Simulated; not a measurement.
Reactions of `C[SiH](S)O[SiH3]`.

Program: an electronic-structure code. Geometries: PBE0-D4/def2-TZVP. ΔE: electronic, gas phase. CBS: MP2 limit from def2 TZ/QZ plus the TZ coupled-cluster correction, frozen cores. This one scheme is used for every species. DFT in def2-TZVPP. Elements past krypton have def2 core potentials. For In outer-core shells are correlated without core-valence functions, which leaves a few kJ/mol of doubt a bond. One conformer a species, not always the lowest.

```tsv
reaction	PBE-D4 (kJ/mol)	CCSD(T)/CBS(def2) (kJ/mol)
`C[SiH](S)O[SiH3]` + `[OH][In]([F])[SH]` → `C[SiH](F)S` + `[OH][In]([SH])[O][SiH3]`	-3	-13
`C[SiH](S)O[SiH3]` + `C[Si](C)(F)S` → `C[SiH](C)O[SiH3]` + `C[Si](F)(S)S`	4	5
`C[SiH](S)O[SiH3]` + `OCF` → `FCO[SiH3]` + `C[SiH](O)S`	20	23
`C[SiH](S)O[SiH3]` + `N=C1C[SiH2]1` → `[SiH3]/N=C1\C[SiH2]1` + `C[SiH](O)S`	57	69
`C[SiH](S)O[SiH3]` + CH₃OH → `CO[SiH](C)S` + `O[SiH3]`	15	18
```

Largest T1 diagnostic: 0.016, for `[OH][In]([F])[SH]`.

Wall-clock times of runs on species here: PBE0-D4/def2-TZVP vibrational analysis (9 runs), 22 s to 3 min each. They ran on 2 to 4 threads of various Arm Neoverse and Intel Xeon processors (where recorded). Some shared hosts; development build.
